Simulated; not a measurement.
`C[CH2][Zn][OH]` + H–F → `C[CH2][Zn][F]` + H₂O  (ligand exchange at a Zn–O bond)

Program: an electronic-structure code. Geometries: PBE0-D4/def2-TZVP. ΔE: electronic, gas phase. CCSD(T)/CBS adds triple-zeta CCSD(T) − MP2 to the extrapolated MP2 energy (def2 sets, frozen cores). This one scheme is used for every species. DFT in def2-TZVPP. Scalar relativity is left out up to krypton. Each species was taken in one conformer, which may not be the lowest.

```json
{"species": "`C[CH2][Zn][OH]`", "CAM-B3LYP energy (Eh)": "-1934.56484"}
{"species": "H–F", "CAM-B3LYP energy (Eh)": "-100.46747"}
{"species": "`C[CH2][Zn][F]`", "CAM-B3LYP energy (Eh)": "-1958.61119"}
{"species": "H₂O", "CAM-B3LYP energy (Eh)": "-76.43858"}
```

Task: Work out ΔE.

Result: ΔE = (-1958.61119) + (-76.43858) − (-1934.56484) − (-100.46747) = -0.01746 Eh = -11.0 kcal/mol. CCSD(T)/CBS gives -9.7 kcal/mol.

Largest T1 diagnostic among the species: 0.015.

In def2-TZVPP, CCSD(T) changes the Hartree–Fock value by +3.9 kcal/mol (the triples alone add +0.6 kcal/mol) and MP2 by +4.8 kcal/mol. At CCSD(T), def2-SVP lies −2.1 kcal/mol from the extrapolated value and def2-TZVPP +0.7 kcal/mol. Leaving LDA and LC-ωPBE aside and taking each functional with its dispersion term where it has one, the values, not all of them listed here, spread over 1.9 kcal/mol, from B97M-V to PBE-QIDH. LDA lies +1.7 kcal/mol from PBE without D4.

Wall-clock times of runs on species here (2 to 10 atoms): CCSD(T)/def2-SVP single point (2 runs), 0.15 s each on 2 threads; PBE0-D4/def2-TZVP vibrational analysis (4 runs), 0.8 s to 2.2 min each on 2 to 4 threads. They ran on Arm Neoverse V1 or Intel Xeon Platinum 8175M (where recorded). Some hosts were shared, so the times are rough. The program was a development build.
